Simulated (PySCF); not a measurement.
## Stretching CdAt

Set-up: PySCF, scalar-relativistic core potentials, basis sets Cd def2-SVP with ECP28, At def2-SVP with ECP60. Energies in eV from Cd + At in their ground configurations at the same level. State: ²Σ⁺ (doublet), unpaired electrons σ ↑.

```tsv
R (Å)	UHF-SCS-MP2	UHF-MP2
2.422	-0.1037	-0.3066
2.534	-0.5359	-0.7217
2.647	-0.7503	-0.9207
2.732	-0.8133	-0.9731
2.816	-0.8178	-0.9677
2.901	-0.7808	-0.9217
3.013	-0.6900	-0.8198
3.154	-0.5428	-0.6599
3.323	-0.3626	-0.4647
3.548	-0.1828	-0.2605
```

Question: Put a parabola through the three lowest points of the UHF-SCS-MP2 curve and estimate Re, k and ωe (reduced mass 73.85 u; 1 eV/Å² = 0.16022 mdyn/Å; ωe = 1302.8·√(k/μ) cm⁻¹).

Answer: Through R = 2.732, 2.816, 2.901 Å the second-order coefficient is 2.89 eV/Å², so Re ≈ 2.783 Å, k ≈ 0.927 mdyn/Å and ωe ≈ 146 cm⁻¹. A polynomial fit of higher order to the unrounded UHF-SCS-MP2 energies gives Re = 2.780 Å, k = 1.07 mdyn/Å, ωe = 157 cm⁻¹; anharmonicity and rounding make the difference.

The higher-order fit for each curve: UHF-SCS-MP2: Re = 2.780 Å, ωe = 157 cm⁻¹, De = 0.82 eV; UHF-MP2: Re = 2.763 Å, ωe = 161 cm⁻¹, De = 0.98 eV.

Correlated steps freeze 4 core orbitals. Correlated levels converge slowly with the basis: in double zeta they bind strong bonds too weakly, by up to about 1 eV, and carry superposition errors of some tenths. These are scalar-relativistic numbers at best; spin–orbit coupling would shift them, the dissociation energy most. The state was picked by a PBE0 search and need not be the measured ground state.
